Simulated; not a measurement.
Results of a calculation; reference values are marked as such.
Species: Ts0.9+. Configuration: [Rn] 5f14 6d10 7s(up 1, down 0.1) 7p5 (fractional occupations, a model configuration). Code: a radial shooting solver on a logarithmic mesh with Libxc functionals. Model: scalar-relativistic Kohn-Sham, PBE, spin-polarised, spherical densities, finite nucleus; open shells are filled with parallel spins first (spin-orbit coupling, left out, can overturn this in heavy ions); Fermi nuclear charge, rms radius 6.13 fm (estimated from 0.836 A^(1/3) + 0.57 fm).

Normalised radial functions P(r) = r R(r), r in bohr:

```
   r/bohr * 6p down, o 6d up, + 6d down (the largest magnitude, 1.1, reaches the edge; | marks zero, & curves that meet)
0.0005874                             &
0.0009418                             &
  0.00151                             &
 0.002421                             &*
 0.003881                             &*
 0.006222                             &  *
 0.009974                             &   *
  0.01599                             |&    *
  0.02564                             |  &  *
   0.0411                             |*   &
  0.06589                     *       |      &
   0.1056                         *   |&
   0.1694                    &        |          *
   0.2715                            &|
   0.4353             *               |            &
   0.6979                        &    |                *
    1.119    &                        |                          *
    1.779             &               |       *
    2.853                         &   |*
    4.573                             &
    7.332                             &
```

6p down: eigenvalue -112.47 eV, 4 radial nodes at r = 0.0425, 0.120, 0.268, 0.566 bohr, <r> = 1.02 bohr, 90 % of the charge inside 1.44 bohr. 6d up: eigenvalue -40.634 eV, 3 radial nodes at r = 0.112, 0.281, 0.645 bohr, <r> = 1.34 bohr, 90 % of the charge inside 1.95 bohr. 6d down: eigenvalue -40.109 eV, 3 radial nodes at r = 0.112, 0.281, 0.645 bohr, <r> = 1.34 bohr, 90 % of the charge inside 1.94 bohr.

The run behind this took 0.37 s of wall time on one thread (processor not recorded).
